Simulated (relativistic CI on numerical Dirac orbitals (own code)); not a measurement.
Level scheme of Rn37+

Method of calculation: Dirac-Coulomb-Breit CI, separate exchange-only KLI orbitals for each configuration, model QED, unscaled Slater integrals (own radial code, finite nucleus).

Configuration list (outside the closed core [Ar] 3d10): 4s2 4p6 4d10 4f3, 4s2 4p6 4d9 4f4, 4s2 4p6 4d10 4f2 5s, 4s2 4p5 4d10 4f4, 4s2 4p6 4d10 4f2 5p, 4s2 4p6 4d10 4f 5s2, 4s2 4p6 4d10 4f 5s 5p, 4s 4p6 4d10 4f4, 4s2 4p6 4d10 4f2 5d, 4s2 4p4 4d10 4f5, 4s2 4p6 4d9 4f3 5s, 4s2 4p6 4d10 4f 5p2, 4s2 4p6 4d10 4f 5s 5d, 4s2 4p6 4d9 4f2 5s2, 4s2 4p6 4d10 4f2 5f, 4s2 4p6 4d9 4f3 5p, 4s2 4p6 4d10 4f 5p 5d, 4s2 4p6 4d10 4f2 5g, 4s2 4p6 4d10 4f2 6s, 4p6 4d10 4f5, 4s2 4p6 4d10 4f 5d2, 4s2 4p6 4d10 4f2 6p, 4s2 4p5 4d10 4f2 5s2, 4s2 4p5 4d10 4f3 5s, 4s2 4p6 4d10 4f2 6d, 4s2 4p6 4d10 4f2 6g, 4s2 4p6 4d10 4f2 7s, 4s 4p6 4d10 4f2 5s2, 4p6 4d10 4f4 5s. Levels of other configurations are missing.

The lowest level is 4s2 4p6 4d10 4f3 4I°_9/2, with 70 % of that term; Hund's rules for 4s2 4p6 4d10 4f3 give 4I° with J = 9/2, in agreement.

| No. | Configuration | Term | J | E (cm⁻¹) | % | Next component (%) | jj configuration (%) |
| --- | --- | --- | --- | --- | --- | --- | --- |
| 1 | 4s2 4p6 4d10 4f3 | 4I° | 9/2 | 0 | 70 | 26 2H° | 4f5/2^3 (93) |
| 2 | 4s2 4p6 4d10 4f3 | 4F° | 3/2 | 53050 | 44 | 37 2D° | 4f5/2^3 (92) |
| 3 | 4s2 4p6 4d10 4f3 | 4I° | 11/2 | 63778 | 91 | 9 2H° | 4f5/2^2 4f7/2 (97) |
| 4 | 4s2 4p6 4d10 4f3 | 4G° | 5/2 | 83031 | 48 | 24 2F° | 4f5/2^3 (85) |
| 5 | 4s2 4p6 4d10 4f3 | 2G° | 9/2 | 94531 | 35 | 23 2H° | 4f5/2^2 4f7/2 (92) |
| 6 | 4s2 4p6 4d10 4f3 | 4I° | 13/2 | 102605 | 64 | 31 2K° | 4f5/2^2 4f7/2 (72) |
| 7 | 4s2 4p6 4d10 4f3 | 4F° | 5/2 | 112441 | 62 | 23 4G° | 4f5/2^2 4f7/2 (94) |
| 8 | 4s2 4p6 4d10 4f3 | 4S° | 3/2 | 114110 | 45 | 27 2P° | 4f5/2^2 4f7/2 (96) |
| 9 | 4s2 4p6 4d10 4f3 | 2G° | 7/2 | 114767 | 52 | 32 4F° | 4f5/2^2 4f7/2 (97) |
| 10 | 4s2 4p6 4d10 4f3 | 2K° | 15/2 | 128845 | 43 | 36 4I° | 4f5/2^2 4f7/2 (73) |
| 11 | 4s2 4p6 4d10 4f3 | 4G° | 7/2 | 135288 | 66 | 23 4F° | 4f5/2^2 4f7/2 (91) |
| 12 | 4s2 4p6 4d10 4f3 | 2H° | 11/2 | 154277 | 44 | 30 2I° | 4f5/2^2 4f7/2 (79) |
| 13 | 4s2 4p6 4d10 4f3 | 4D° | 1/2 | 155771 | 54 | 46 2P° | 4f5/2^2 4f7/2 (97) |
| 14 | 4s2 4p6 4d10 4f3 | 4D° | 3/2 | 156744 | 41 | 32 2D° | 4f5/2^2 4f7/2 (83) |
| 15 | 4s2 4p6 4d10 4f3 | 2K° | 13/2 | 158742 | 60 | 35 4I° | 4f5/2 4f7/2^2 (75) |
| 16 | 4s2 4p6 4d10 4f3 | 4D° | 5/2 | 159060 | 40 | 36 2D° | 4f5/2^2 4f7/2 (91) |
| 17 | 4s2 4p6 4d10 4f3 | 4F° | 9/2 | 160532 | 39 | 25 2H° | 4f5/2^2 4f7/2 (51) |
| 18 | 4s2 4p6 4d10 4f3 | 4G° | 9/2 | 181799 | 46 | 35 2H° | 4f5/2 4f7/2^2 (83) |
| 19 | 4s2 4p6 4d10 4f3 | 2L° | 15/2 | 184823 | 52 | 46 4I° | 4f5/2 4f7/2^2 (53) |
| 20 | 4s2 4p6 4d10 4f3 | 2G° | 7/2 | 185528 | 45 | 42 4F° | 4f5/2 4f7/2^2 (96) |
| 21 | 4s2 4p6 4d10 4f3 | 2H° | 11/2 | 190487 | 75 | 16 2I° | 4f5/2 4f7/2^2 (73) |
| 22 | 4s2 4p6 4d10 4f3 | 2D° | 3/2 | 197687 | 35 | 28 4S° | 4f5/2 4f7/2^2 (87) |
| 23 | 4s2 4p6 4d10 4f3 | 2D° | 5/2 | 210640 | 73 | 16 4F° | 4f5/2 4f7/2^2 (94) |
| 24 | 4s2 4p6 4d10 4f3 | 2H° | 9/2 | 219416 | 58 | 17 4G° | 4f5/2 4f7/2^2 (75) |
| 25 | 4s2 4p6 4d10 4f3 | 4G° | 11/2 | 221676 | 50 | 34 2I° | 4f5/2 4f7/2^2 (90) |
| 26 | 4s2 4p6 4d10 4f3 | 2P° | 1/2 | 225728 | 54 | 46 4D° | 4f5/2 4f7/2^2 (97) |
| 27 | 4s2 4p6 4d10 4f3 | 4D° | 7/2 | 226799 | 82 | 11 2F° | 4f5/2 4f7/2^2 (58) |
| 28 | 4s2 4p6 4d10 4f3 | 2I° | 13/2 | 232114 | 90 | 9 2K° | 4f5/2 4f7/2^2 (97) |
| 29 | 4s2 4p6 4d10 4f3 | 2L° | 17/2 | 238102 | 100 |  | 4f5/2 4f7/2^2 (100) |
| 30 | 4s2 4p6 4d10 4f3 | 2D° | 3/2 | 239544 | 47 | 34 4D° | 4f5/2 4f7/2^2 (91) |
| 31 | 4s2 4p6 4d10 4f3 | 2F° | 5/2 | 252408 | 51 | 32 4D° | 4f5/2 4f7/2^2 (96) |
| 32 | 4s2 4p6 4d10 4f3 | 2K° | 15/2 | 256541 | 56 | 27 2L° | 4f7/2^3 (76) |
| 33 | 4s2 4p6 4d10 4f3 | 2G° | 9/2 | 261484 | 59 | 18 4F° | 4f7/2^3 (78) |
| 34 | 4s2 4p6 4d10 4f3 | 2F° | 7/2 | 292755 | 72 | 21 2G° | 4f5/2^2 4f7/2 (47) |
| 35 | 4s2 4p6 4d10 4f3 | 2D° | 3/2 | 293332 | 48 | 34 2P° | 4f7/2^3 (93) |
| 36 | 4s2 4p6 4d10 4f3 | 2G° | 7/2 | 294669 | 59 | 29 2F° | 4f5/2 4f7/2^2 (86) |
| 37 | 4s2 4p6 4d10 4f3 | 2H° | 11/2 | 295362 | 57 | 24 4G° | 4f7/2^3 (86) |
| 38 | 4s2 4p6 4d10 4f3 | 2G° | 9/2 | 299763 | 78 | 19 2H° | 4f5/2 4f7/2^2 (74) |
| 39 | 4s2 4p6 4d10 4f3 | 2D° | 5/2 | 317253 | 60 | 22 2F° | 4f7/2^3 (71) |
| 40 | 4s2 4p6 4d10 4f3 | 2F° | 7/2 | 403101 | 75 | 17 2G° | 4f7/2^3 (70) |
| 41 | 4s2 4p6 4d10 4f3 | 2F° | 5/2 | 404815 | 96 | 3 2D° | 4f5/2 4f7/2^2 (74) |
| 42 | 4d9 4f4(5I) | 6I | 9/2 | 2114567 | 22 | 21 4H | 4d5/2^5 4f5/2^4 (82) |
| 43 | 4d9 4f4(5I) | 6H | 7/2 | 2121910 | 27 | 21 6I | 4d5/2^5 4f5/2^4 (75) |
| 44 | 4d9 4f4(5I) | 6H | 5/2 | 2139683 | 38 | 25 6G | 4d5/2^5 4f5/2^4 (68) |
| 45 | 4d9 4f4(5I) | 6I | 11/2 | 2141282 | 24 | 20 6K | 4d5/2^5 4f5/2^4 (56) |
| 46 | 4d9 4f4(5I) | 6G | 3/2 | 2148692 | 66 | 23 4F | 4d5/2^5 4f5/2^4 (69) |
| 47 | 4d9 4f4(3F) | 4P | 1/2 | 2163261 | 33 | 22 6D | 4d5/2^5 4f5/2^4 (84) |
| 48 | 4d9 4f4(3F) | 4D | 3/2 | 2168453 | 21 | 15 6F | 4d5/2^5 4f5/2^4 (77) |
| 49 | 4d9 4f4(5I) | 6H | 11/2 | 2169032 | 28 | 15 4H | 4d5/2^5 4f5/2^3 4f7/2 (55) |
| 50 | 4d9 4f4(5I) | 6K | 13/2 | 2170017 | 26 | 19 6I | 4d5/2^5 4f5/2^3 4f7/2 (53) |
| 51 | 4d9 4f4(3F) | 4D | 5/2 | 2177607 | 19 | 15 4P | 4d5/2^5 4f5/2^4 (75) |
| 52 | 4d9 4f4(5I) | 6H | 9/2 | 2179121 | 19 | 17 4F | 4d5/2^5 4f5/2^3 4f7/2 (70) |
| 53 | 4d9 4f4(5I) | 4I | 9/2 | 2185568 | 29 | 21 6H | 4d5/2^5 4f5/2^3 4f7/2 (70) |
| 54 | 4d9 4f4(5I) | 6I | 13/2 | 2187003 | 23 | 17 4L | 4d5/2^5 4f5/2^4 (45) |
| 55 | 4d9 4f4(5F) | 6P | 3/2 | 2190881 | 37 | 28 6D | 4d5/2^5 4f5/2^3 4f7/2 (84) |
| 56 | 4d9 4f4(5G) | 6F | 7/2 | 2191253 | 28 | 17 4F | 4d5/2^5 4f5/2^3 4f7/2 (77) |
| 57 | 4d9 4f4(5G) | 6F | 5/2 | 2193810 | 38 | 21 6D | 4d5/2^5 4f5/2^3 4f7/2 (80) |
| 58 | 4d9 4f4(5I) | 6K | 15/2 | 2196911 | 29 | 22 6I | 4d5/2^5 4f5/2^3 4f7/2 (64) |
| 59 | 4d9 4f4(5I) | 6G | 7/2 | 2201240 | 27 | 22 4H | 4d5/2^5 4f5/2^3 4f7/2 (82) |
| 60 | 4d9 4f4(3F) | 4H | 9/2 | 2201983 | 20 | 15 2H | 4d5/2^5 4f5/2^4 (47) |
| 61 | 4d9 4f4(5I) | 6G | 5/2 | 2204548 | 39 | 20 4G | 4d5/2^5 4f5/2^3 4f7/2 (79) |
| 62 | 4d9 4f4(5G) | 6H | 13/2 | 2207378 | 27 | 23 4I | 4d5/2^5 4f5/2^3 4f7/2 (69) |
| 63 | 4d9 4f4(5I) | 4K | 11/2 | 2214601 | 35 | 20 4I | 4d5/2^5 4f5/2^3 4f7/2 (83) |
| 64 | 4d9 4f4(5I) | 6K | 17/2 | 2216092 | 23 | 20 4L | 4d5/2^5 4f5/2^3 4f7/2 (67) |
| 65 | 4d9 4f4(3K) | 4H | 7/2 | 2216959 | 37 | 16 2G | 4d5/2^5 4f5/2^3 4f7/2 (83) |
| 66 | 4d9 4f4(5I) | 6G | 7/2 | 2220395 | 17 | 13 4G | 4d5/2^5 4f5/2^4 (47) |
| 67 | 4d9 4f4(5G) | 6H | 15/2 | 2221128 | 27 | 19 4I | 4d5/2^5 4f5/2^3 4f7/2 (58) |
| 68 | 4d9 4f4(5G) | 6F | 1/2 | 2223801 | 35 | 26 4D | 4d5/2^5 4f5/2^3 4f7/2 (86) |
| 69 | 4d9 4f4(5D) | 6D | 7/2 | 2224399 | 31 | 20 4D | 4d5/2^5 4f5/2^3 4f7/2 (80) |
| 70 | 4d9 4f4(3G) | 4G | 11/2 | 2224730 | 23 | 17 6F | 4d5/2^5 4f5/2^3 4f7/2 (70) |

Energies count from the lowest computed level; ° marks odd parity. Percentages are summed over parent terms; the parents shown are those of the largest component, closed shells are left out there. Filled j subshells are mostly left out of the jj labels.

The mean weight of the leading LS term, summed over parents, in these 70 levels is 47 %, and that of the leading jj configuration (from the same eigenvectors) 78 %, so jj coupling describes them better and the LS labels are nominal.

At this charge energies of transitions that change n are usually good to better than 1 %, and those within a shell (Δn = 0) to a few per cent. Terms inside the open d or f shell come out 10 to 20 % too wide with unscaled integrals.

LS names give the leading component of a level, which can be under half, so a name can repeat, a term be missing and a line seem to break the LS rules.

Run time: the calculation behind this took 21 s (wall time) on one thread (processor not recorded).
